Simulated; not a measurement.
`N#[C][SnH]([F])[F]`. Charge 0, multiplicity 1. Sn: def2 effective core potential.

Cartesian coordinates in Å:
```
N -1.657 0.342 -2.045
C -0.938 0.189 -1.160
Sn 0.383 -0.190 0.412
F -0.576 0.220 1.993
F 1.709 1.157 0.298
H 1.078 -1.719 0.503
```

(1) List the harmonic frequencies (cm⁻¹, unscaled) at PBE0-D4/def2-TZVP. (Estimate.)

(2) Is this a minimum?

(3) Give the ideal-gas thermochemistry at 298.15 K and 1 bar (rigid rotor, harmonic oscillator; point group Cs, symmetry number 1).

(4) And at 400, 500, 600, 800 and 1000 K?

Results:

(1) Computed: 101, 125, 177, 277, 280, 442, 550, 553, 658, 661, 2043, 2332.

(2) Yes, all 12 modes are real.

(3) Zero-point energy 49.0 kJ/mol; H(298) − E = 69.0 kJ/mol; entropy 349.1 J/(mol·K), of which translation 173.9, rotation 114.4, vibration 60.8; G(298) − E = -35.1 kJ/mol.

(4) 
```csv
T (K),H − E (kJ/mol),S (J/mol/K),G − E (kJ/mol)
400,79.1,378.1,-72.2
500,89.6,401.7,-111.2
600,100.7,421.8,-152.4
800,123.7,454.8,-240.2
1000,147.6,481.5,-333.9
```

Wall times of runs on this molecule (6 atoms): PBE0-D4/def2-TZVP relaxation, 32 s; PBE0-D4/def2-TZVP vibrational analysis, 1.9 min. They ran on 2 threads (processor not recorded). The program was a development build.
